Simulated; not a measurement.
`C=C(F)BC` + H₂ → `BC` + `C=CF` at 600 K and 1 bar (hydrogenolysis of a B–C bond).

Program: an electronic-structure code. Geometries: PBE0-D4/def2-TZVP. ΔE: electronic, gas phase. CCSD(T)/CBS adds triple-zeta CCSD(T) − MP2 to the extrapolated MP2 energy (def2 sets, frozen cores). This one scheme is used for every species. One conformer a species, not always the lowest.

| species | CCSD(T)/CBS energy (Eh) | H − E (kJ/mol) | S (J/(mol·K)) |
| --- | --- | --- | --- |
| `C=C(F)BC` | -242.32614 | 277.5 | 414.8 |
| H₂ | -1.17544 | 43.9 | 150.8 |
| `BC` | -65.83255 | 180.5 | 296.9 |
| `C=CF` | -177.66469 | 146.9 | 296.5 |

H − E and S are ideal-gas, rigid-rotor, harmonic terms from PBE0-D4/def2-TZVP, for one conformer and one mirror image of each species. For small species the MP2-based limit differs from directly extrapolated CCSD(T) by up to some mEh (0.8 for H₂); such offsets cancel only in part. 1 Eh = 2625.50 kJ/mol, R = 8.31446 J/(mol·K).

Question: By hand: ΔE, ΔH, ΔS and ΔG.

Answer: ΔE = (-65.83255) + (-177.66469) − (-242.32614) − (-1.17544) = 0.00434 Eh = 11.4 kJ/mol. Δ(H − E) = 180.5 + 146.9 − 277.5 − 43.9 = 6.0, so ΔH = 17.4 kJ/mol. ΔS = 296.9 + 296.5 − 414.8 − 150.8 = 27.8 J/(mol·K). ΔG = 17.4 − 600 × (27.8)/1000 = 0.7 kJ/mol.

Question: By hand: the equilibrium constant, and the temperature at which ΔG would vanish if ΔH and ΔS stayed fixed.

Answer: log₁₀ K = −ΔG/(RT ln 10) = -0.1. ΔG = 0 at ΔH/ΔS = 626 K.

TΔS isn't small against ΔH here. The sign of ΔG lies within the doubt. A doubt of 5 kJ/mol in ΔE shifts log₁₀ K by 0.4 here. Other conformers and mirror images would add mixing entropy, several J/(mol·K) or more a flexible species. These are equilibria of isolated gas molecules and say nothing of rates. Largest T1 diagnostic: 0.012 (customary marks: 0.02 for closed shells, 0.045 for open ones).

Wall times of runs on species here (2 to 11 atoms): PBE0-D4/def2-TZVP relaxation (4 runs), 0.15 to 12 s each; PBE0-D4/def2-TZVP vibrational analysis (4 runs), 0.15 to 59 s each. They ran on 2 to 4 threads of Intel Xeon 6975P-C (where recorded). Some hosts were shared with other jobs. The program was a development build.
